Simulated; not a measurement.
A set of 12 reactions (ligand exchange), with CCSD(T)/CBS values in kJ/mol:

| reaction | ΔE |
| --- | --- |
| `[SiH3][SiH]1CCS1` + `CC(=N)Cl` → `C/C(Cl)=N\[SiH3]` + `C1CS[SiH2]1` | -27.1 |
| `OC(O)(O)O[SiH3]` + `[SiH3][NH][GeH3]` → `[SiH3][N]([SiH3])[GeH3]` + `OC(O)(O)O` | 19.6 |
| `O[SiH2][Si](O)(Cl)Cl` + H–F → `O[SiH2]F` + `O[SiH](Cl)Cl` | -162.8 |
| `NB[SiH2]O` + NH₃ → `NB[SiH2]N` + H₂O | 43.0 |
| `O[SiH](O)C[SiH](O)F` + `O[Si](F)(F)F` → `O[SiH](O)O[Si](F)(F)F` + `C[SiH](O)F` | -103.6 |
| `CN([SiH2]O)[SiH2]Cl` + H–F → `CN([SiH2]F)[SiH2]Cl` + H₂O | -50.3 |
| `F[CH]([SiH3])[Al]([F])[Cl]` + HCl → `[F][Al]([Cl])[Cl]` + `FC[SiH3]` | -163.2 |
| `C[O][Ge]([O]C)([O]C)[Si](Cl)(Cl)Cl` + CH₃NH₂ → `C[NH][Ge]([O]C)([O]C)[O]C` + `Cl[SiH](Cl)Cl` | -13.7 |
| `[SiH3][SiH2]BCl` + `OBCl` → `[SiH3][SiH2]OBCl` + `BCl` | -85.6 |
| `COBCS` + HBr → `COBBr` + CH₃SH | -74.6 |
| `[F][GeH2][CH2][SiH3]` + HBr → `[F][GeH2][Br]` + `C[SiH3]` | -80.2 |
| `NB[SiH2]O` + `[CH3][AlH][OH]` → `[CH3][AlH][O]BN` + `O[SiH3]` | -139.6 |

Computed with an electronic-structure code on PBE0-D4/def2-TZVP structures; ΔE is electronic, products minus reactants. CBS: MP2 limit from def2 TZ/QZ plus the TZ coupled-cluster correction, frozen cores. This one scheme is used for every species. Functionals use def2-TZVPP. B3LYP here is the variant with VWN-RPA as its local correlation; programs differ in this. For Br, Ge outer-core shells are correlated without core-valence functions, which leaves a few kJ/mol of doubt a bond. Scalar relativity is left out up to krypton. Each species was taken in one conformer, which may not be the lowest.

(1) Give the mean, mean absolute and largest difference (level minus CCSD(T)/CBS, kJ/mol) for: PBE-D4, r2SCAN-D4, PBE0-D4, B3LYP-D4, ωB97X-V, ωB97M-V, PBE, SCS-MP2/def2-TZVPP, CCSD/def2-TZVPP, CCSD(T)/def2-TZVPP, HF/def2-QZVPP, SCS-MP2/def2-QZVPP, HF/CBS(def2), CCSD/CBS(def2). (An estimate is asked.)

The largest T1 diagnostic in the set is 0.014, for `[SiH3][SiH2]BCl` (customary mark 0.02).

CCSD(T)/CBS is a level of theory with its own doubt, and the functionals carry their triple-zeta basis error, so these figures describe this set and don't rank the functionals.

Results:

(1) Computed: 
| level | mean | mean absolute | largest |
| --- | --- | --- | --- |
| PBE-D4 | 11.1 | 12.8 | 25.5 |
| r2SCAN-D4 | 1.7 | 3.6 | -10.1 |
| PBE0-D4 | 6.3 | 8.2 | 17.7 |
| B3LYP-D4 | 1.2 | 4.5 | 14.5 |
| ωB97X-V | 0.6 | 1.8 | -6.5 |
| ωB97M-V | -0.3 | 3.4 | -6.2 |
| PBE | 8.6 | 10.5 | 24.4 |
| SCS-MP2/def2-TZVPP | -4.8 | 5.9 | -12.9 |
| CCSD/def2-TZVPP | -2.1 | 3.1 | -7.5 |
| CCSD(T)/def2-TZVPP | 0.3 | 1.4 | -3.2 |
| HF/def2-QZVPP | -18.1 | 22.2 | -37.7 |
| SCS-MP2/def2-QZVPP | -5.4 | 6.3 | -12.4 |
| HF/CBS(def2) | -18.3 | 22.4 | -38.2 |
| CCSD/CBS(def2) | -2.4 | 2.8 | -5.6 |

Wall times of runs on species here (2 to 22 atoms): PBE-D4/def2-TZVPP single point (44 runs), 0.2 to 6 s each on 2 to 6 threads, plus one NVIDIA H100 GPU for 7 of the runs; wB97X-V/def2-TZVPP single point (44 runs), 0.4 to 23 s each on 2 to 6 threads, plus one NVIDIA H100 GPU for 7 of the runs; CCSD(T)/def2-QZVPP single point (11 runs), 0.75 s to 4.8 min each on 2 to 4 threads, plus one NVIDIA H100 GPU for 2 of the runs; PBE0-D4/def2-TZVP vibrational analysis (31 runs), 0.8 s to 4 min each on 2 to 4 threads, plus one NVIDIA H100 GPU for one of the runs. They ran on various AMD EPYC, Arm Neoverse and Intel Xeon processors (where recorded). Some hosts and some GPUs were shared with other jobs. The program was a development build.
